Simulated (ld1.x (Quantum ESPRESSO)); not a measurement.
Logarithmic derivatives: cobalt (Co), ultrasoft

| Property | Result |
| --- | --- |
| Element | Co (Z = 27) |
| Generator | ld1.x (Quantum ESPRESSO) 7.5 |
| Type | ultrasoft |
| Functional | BLYP |
| Relativity | scalar-relativistic |
| Frozen core | [Ne] |
| Valence charge | 17 |
| Reference configuration | 3s2 3p6 3d7 4s2 4p0 |
| Partial waves | 3s (bound): rcut 1.05, rcutus 1.25 bohr; 4s (bound): rcut 1.05, rcutus 1.25 bohr; 3p (bound): rcut 1.15, rcutus 1.30 bohr; 4p (bound, empty): rcut 1.15, rcutus 1.30 bohr; 3d (bound): rcut 1.20, rcutus 1.55 bohr; 3d channel at 1.2 Ry: rcut 1.20, rcutus 1.55 bohr |
| Local potential | all-electron potential smoothed inside 1.20 bohr (lloc = -1) |
| Core correction | Bessel-smoothed model core inside 1.30 bohr |
| Augmentation charge | PSQ, radius 1.15 bohr |

The phase is arctan(r·u′/u) with u = r·R(r), unwrapped; energies in Ry, scanned from -10 to 5 Ry. A pole is an energy at which the radial function vanishes at the test radius. The pseudo phase is shifted by a multiple of π to meet the all-electron one at the reference energy, and phase errors are pseudo minus all-electron; the curves can meet again beyond the range given. Levels narrower than the energy grid can be missing from the lists of poles.

Question: For each channel, where are the poles, and over which energies does the pseudopotential scatter like the atom?

Answer:

```csv
channel,radius (bohr),reference energy (Ry),"poles, all-electron","poles, pseudo",unbroken range about the reference energy with phases within 0.05 rad,phase error 1 Ry above the reference energy (rad)
s,1.71,-0.40,-7.31,-7.31,the whole range,+0.000
p,1.71,-0.09,-4.50,-4.50,below 2.6,-0.001
d,1.71,-0.60,0.10,0.10,the whole range,+0.000
```

Phases in the s channel:

```tsv
E (Ry)	all-electron	pseudo
-10.00	1.344	1.344
-9.52	1.330	1.330
-9.04	1.308	1.308
-8.56	1.270	1.270
-8.08	1.156	1.156
-7.60	-0.940	-0.940
-7.12	-1.652	-1.652
-6.64	-1.730	-1.730
-6.16	-1.765	-1.765
-5.68	-1.790	-1.789
-5.20	-1.810	-1.810
-4.72	-1.830	-1.830
-4.24	-1.851	-1.851
-3.76	-1.874	-1.874
-3.28	-1.900	-1.900
-2.80	-1.931	-1.930
-2.32	-1.968	-1.968
-1.84	-2.014	-2.014
-1.36	-2.075	-2.075
-0.88	-2.157	-2.157
-0.40	-2.274	-2.274
0.08	-2.447	-2.447
0.56	-2.712	-2.712
1.04	-3.092	-3.091
1.52	-3.521	-3.520
2.00	-3.873	-3.871
2.48	-4.111	-4.110
2.96	-4.268	-4.266
3.44	-4.375	-4.373
3.92	-4.451	-4.449
4.40	-4.508	-4.506
4.88	-4.552	-4.550
```

The calculation behind this took 2.5 s on one thread (processor not recorded).
